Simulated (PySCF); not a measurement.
# `InChI=1S/C7H9N/c1-5-3-7(5)6(2)4-8/h6-7H,1,3H2,2H3/t6-,7+/m1/s1`

Molfile (atoms numbered from 1):
```
C7H9N
     RDKit          3D

 17 17  0  0  0  0  0  0  0  0999 V2000
    2.3283    1.0004   -0.1876 C   0  0  0  0  0  0  0  0  0  0  0  0
    1.5183   -0.0014    0.0354 C   0  0  0  0  0  0  0  0  0  0  0  0
    1.2383   -1.4364   -0.0556 C   0  0  0  0  0  0  0  0  0  0  0  0
    0.2110   -0.4695    0.5091 C   0  0  2  0  0  0  0  0  0  0  0  0
   -1.0394   -0.1368   -0.2941 C   0  0  2  0  0  0  0  0  0  0  0  0
   -1.6038    1.2344    0.0932 C   0  0  0  0  0  0  0  0  0  0  0  0
   -2.0319   -1.1628   -0.0641 C   0  0  0  0  0  0  0  0  0  0  0  0
   -2.8087   -1.9768    0.1386 N   0  0  0  0  0  0  0  0  0  0  0  0
    2.0596    2.0150    0.0607 H   0  0  0  0  0  0  0  0  0  0  0  0
    3.3045    0.8532   -0.6210 H   0  0  0  0  0  0  0  0  0  0  0  0
    1.0543   -1.8665   -1.0310 H   0  0  0  0  0  0  0  0  0  0  0  0
    1.7344   -2.1148    0.6238 H   0  0  0  0  0  0  0  0  0  0  0  0
    0.0372   -0.5001    1.5798 H   0  0  0  0  0  0  0  0  0  0  0  0
   -0.7915   -0.1398   -1.3629 H   0  0  0  0  0  0  0  0  0  0  0  0
   -0.8566    2.0014   -0.0952 H   0  0  0  0  0  0  0  0  0  0  0  0
   -2.4954    1.4598   -0.4882 H   0  0  0  0  0  0  0  0  0  0  0  0
   -1.8655    1.2528    1.1492 H   0  0  0  0  0  0  0  0  0  0  0  0
  1  2  2  0
  2  3  1  0
  3  4  1  0
  4  5  1  0
  5  6  1  0
  5  7  1  0
  7  8  3  0
  4  2  1  0
  1  9  1  0
  1 10  1  0
  3 11  1  0
  3 12  1  0
  4 13  1  1
  5 14  1  6
  6 15  1  0
  6 16  1  0
  6 17  1  0
M  END
```

The calculation used TDDFT CAM-B3LYP/def2-SVPD circular dichroism and optical rotation, one conformer, gas phase (PySCF 2.14.0). Geometry: GFN2-xTB.

The molecule is flexible and this is one conformer; a measurement averages over conformers.

**Question.** Draw the ECD and absorption spectra from the lowest 16 states, each a Gaussian of half-width 0.2 eV at 1/e height.

**Answer.** 
```tsv
E (eV)	λ (nm)	Δε (L mol⁻¹ cm⁻¹)	ε (L mol⁻¹ cm⁻¹)
6.14	202	+0.06	0.522
6.29	197	+1.38	12.7
6.44	192	+10.83	99.5
6.59	188	+27.66	254
6.74	184	+22.91	226
6.89	180	+5.57	607
7.04	176	-6.47	6670
7.19	172	-26.27	26700
7.34	169	-33.09	36700
7.49	165	-19.12	19500
7.64	162	-8.96	5350
7.79	159	-2.89	1140
7.94	156	-1.42	1260
8.09	153	-4.83	2640
8.24	150	-11.73	2670
8.39	148	-9.69	2140
8.54	145	-15.88	3490
8.69	143	-30.14	5920
8.84	140	+10.98	5780
```
Δε uses R in velocity form, ε uses f in length form. Only the states computed contribute, so the short-wavelength end is incomplete.

Timing: the PySCF run behind this (17 atoms in its input) took 2.9 min of wall time on 2 threads of Arm Neoverse N1, with a peak memory of 1.1 GiB. The host was shared with other jobs.
